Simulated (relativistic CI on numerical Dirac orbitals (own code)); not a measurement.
# Sensitivity of the levels of Ds47+ to α and to the nuclear radius

Method of calculation: Dirac-Coulomb-Breit CI, separate exchange-only KLI orbitals for each configuration, derivatives by finite differences, unscaled Slater integrals, QED left out (own radial code, finite nucleus).

Configurations in the expansion (outside the closed core [Kr] 4d10 4f14): 5s2 5p, 5s 5p2, 5s2 5d, 5p3, 5s2 5f, 5s 5p 5d, 5s 5p 5f, 5p 5d2. Levels of other configurations are missing.

With x = (α/α₀)² − 1 an excitation energy changes as ω = ω₀ + qx; K = 2q/ω₀ is the relative enhancement. Terms are leading LS components, so labels can repeat. The field-shift factor is F = δν/δ⟨r²⟩ for the transition from the lowest level.

Lowest level 5s2 5p 2P°_1/2.

| Level | ω₀ (cm⁻¹) | q (cm⁻¹) | F (GHz/fm²) |
| --- | --- | --- | --- |
| 5s 5p2 4P_1/2 | 893824 | 245100 | -21800 |
| 5s2 5p 2P°_3/2 | 1953096 | 3.337e+06 | -5890 |
| 5s 5p2 4P_3/2 | 2738423 | 3.567e+06 | -27400 |
| 5s 5p2 2D_5/2 | 2806616 | 3.572e+06 | -27300 |
| 5s 5p2 2D_3/2 | 2891558 | 3.542e+06 | -26800 |
| 5s 5p2 2P_1/2 | 2900492 | 3.534e+06 | -27200 |
| 5s2 5d 2D_3/2 | 3338699 | 3.41e+06 | -6000 |
| 5s2 5d 2D_5/2 | 3668241 | 3.786e+06 | -5700 |
| 5p3 2P°_3/2 | 3773216 | 3.813e+06 | -48300 |
| 5s 5p 5d 4F°_3/2 | 4063881 | 3.664e+06 | -27500 |
| 5s 5p 5d 4F°_5/2 | 4128544 | 3.678e+06 | -27300 |
| 5s 5p 5d 4D°_1/2 | 4215533 | 3.65e+06 | -27300 |
| 5s 5p 5d 2P°_3/2 | 4225900 | 3.646e+06 | -27500 |
| 5s 5p 5d 4P°_5/2 | 4452703 | 4.006e+06 | -27200 |
| 5s 5p 5d 4F°_7/2 | 4506010 | 4.028e+06 | -27100 |
| 5s 5p 5d 2F°_5/2 | 4543155 | 4.009e+06 | -27200 |
| 5s 5p 5d 2P°_3/2 | 4556832 | 4.014e+06 | -27700 |
| 5s 5p2 4P_5/2 | 4729513 | 6.888e+06 | -33100 |
| 5s 5p2 2S_1/2 | 4852340 | 6.88e+06 | -33000 |
| 5s 5p2 2P_3/2 | 4869563 | 6.843e+06 | -32700 |
| 5s2 5f 2F°_5/2 | 5281865 | 3.814e+06 | -5530 |
| 5s2 5f 2F°_7/2 | 5381353 | 3.895e+06 | -5510 |
| 5p3 4S°_3/2 | 5686921 | 7.108e+06 | -54400 |

At this charge energies of transitions that change n are usually good to better than 1 %, and those within a shell (Δn = 0) to a few per cent.

(1) Which transition from the lowest level has the largest |K|?

Answers

(1) 5s2 5p 2P°_3/2 at 1953096 cm⁻¹, K = 3.42.
